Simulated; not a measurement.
Consider the hydrogenolysis of a Ga–C bond: `C[C](=O)[GaH][SiH3]` + H₂ → `[SiH3][GaH2]` + `CC=O`.

Gas-phase electronic energies from the program, PBE0-D4/def2-TZVP geometries. CCSD(T)/CBS adds triple-zeta CCSD(T) − MP2 to the extrapolated MP2 energy (def2 sets, frozen cores). This one scheme is used for every species. Functionals use def2-TZVPP. HSE06 is defined as in plane-wave codes. For Ga outer-core shells are correlated without core-valence functions, which leaves a few kJ/mol of doubt a bond. Scalar relativity is left out up to krypton. Each species was taken in one conformer, which may not be the lowest.

`C[C](=O)[GaH][SiH3]`:

```xyz
12

C     0.438    1.955   -1.330
C    -0.444    1.057   -0.532
O    -1.281    1.480    0.247
Ga   -0.741   -0.899   -0.287
Si    0.291   -1.951    1.614
H     0.228    3.006   -1.120
H     1.483    1.724   -1.102
H     0.296    1.744   -2.394
H    -1.886   -1.528   -1.157
H     1.002   -0.961    2.468
H    -0.686   -2.688    2.461
H     1.300   -2.939    1.131
```

H₂:

```xyz
2

H    -0.233   -0.289    0.038
H     0.233    0.289   -0.038
```

`[SiH3][GaH2]`:

Z-matrix (Å, degrees):
```
Si
Ga 1 2.414
H 1 1.492 2 109.0
H 1 1.490 2 111.6 3 -118.4
H 1 1.489 2 113.0 3 119.6
H 2 1.573 1 121.6 3 -101.9
H 2 1.573 1 120.2 3 77.0
```

`CC=O`:

Z-matrix (Å, degrees):
```
C
C 1 1.494
H 1 1.089 2 111.0
H 1 1.095 2 109.4 3 121.8
H 1 1.095 2 109.4 3 -121.8
O 2 1.200 1 124.8 3 -0.1
H 2 1.113 1 115.0 3 179.9
```

Task: Is it downhill or uphill in electronic energy at CCSD(T)/CBS, and by how much? (Best estimate.)

Result: The calculation gave: Downhill: ΔE = -26.8 kJ/mol.

Task: What do these levels give: r2SCANh, HSE06, CCSD/def2-SVP, HF/def2-TZVPP, MP2/def2-TZVPP, CCSD/CBS(def2)? (An estimate is asked.)

Result: The calculation gave: r2SCANh -29.8, HSE06 -38.5, CCSD/def2-SVP -48.7, HF/def2-TZVPP -72.4, MP2/def2-TZVPP -26.4, CCSD/CBS(def2) -36.0 kJ/mol.

Largest T1 diagnostic among the species: 0.017.

From BLYP to BHLYP (50 % exact exchange), in def2-TZVPP and without D4, ΔE moves by −21.8 kJ/mol. In def2-TZVPP, CCSD(T) changes the Hartree–Fock value by +41.2 kJ/mol (the triples alone add +9.2 kJ/mol) and MP2 changes it by +46.0 kJ/mol.

Wall times of runs on species here (2 to 12 atoms): CCSD(T)/def2-SVP single point (4 runs), 0.1 to 14 s each; PBE0-D4/def2-TZVPP single point (4 runs), 0.05 to 4.4 s each; PBE0-D4/def2-TZVP relaxation (4 runs), 0.15 s to 2.1 min each; CCSD(T)/def2-TZVPP single point (4 runs), 0.1 s to 6.4 min each; PBE0-D4/def2-TZVP vibrational analysis (4 runs), 0.15 s to 4 min each. They ran on 2 to 4 threads of Arm Neoverse V1 or Arm Neoverse V2 (where recorded). Some hosts were shared, and the program was a development build.
